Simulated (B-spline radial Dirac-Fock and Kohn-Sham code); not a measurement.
## Internal conversion coefficients of Hs at 14.2 keV

Z = 108 (hassium), transition energy 14.2 keV. These are calculated numbers from a radial finite-basis atomic code; the model is a Dirac-Hartree-Slater potential of the neutral atom with a Latter tail (no hole, which puts coefficients of high multipoles low close above an edge), finite nucleus with surface currents. The K shell is not open to conversion at this energy. Subshells that would emit electrons below 1 keV are left out.

```tsv
subshell	electron energy (keV)	E2	E3	M1	M4	M5
M1	4.93	1870	77800	1310	1.24e+09	2.15e+10
M2	5.38	73700	1.76e+07	232	9.29e+06	1.23e+08
M3	7.52	66200	1.25e+07	4.16	9.36e+10	7.50e+12
M4	8.24	1200	3.56e+06	0.800	5.30e+08	3.51e+10
M5	8.62	474	7.49e+06	0.361	4.54e+10	1.98e+13
total		201000	6.06e+07	2160	2.11e+11	4.43e+13
```

**Question.** For a pure E3 transition, what fraction of decays emits a photon?

**Answer.** 1/(1 + α) = 1.65e-08 with the total α = 6.06e+07; the total includes the outer subshells that are not listed.
